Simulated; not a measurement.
Problem. Method: scalar-relativistic Kohn-Sham, LDA (Slater exchange, VWN5 correlation), spin-polarised, spherical densities, finite nucleus; open shells are filled with parallel spins first (spin-orbit coupling, left out, can overturn this in heavy ions); Fermi nuclear charge, rms radius of each element as measured or else 0.836 A^(1/3) + 0.57 fm; computed with a radial shooting solver on a logarithmic mesh with Libxc functionals. Response by self-consistent Sternheimer equations with the Hartree and adiabatic LDA kernel, the relativistic mass of each level held fixed and spin-orbit coupling left out. For heavy and open-shell atoms this level of theory can miss by tens of per cent. Rank Si, Rn, Am, Br (NIST ground configurations) by static dipole polarisability, largest first.

Solution. Am 136.9, Si 41.88, Rn 35.61, Br 22.22 bohr^3.

Run times: 4 timed runs behind this took 0.88 to 7 s of wall time each, on one thread (processor not recorded).
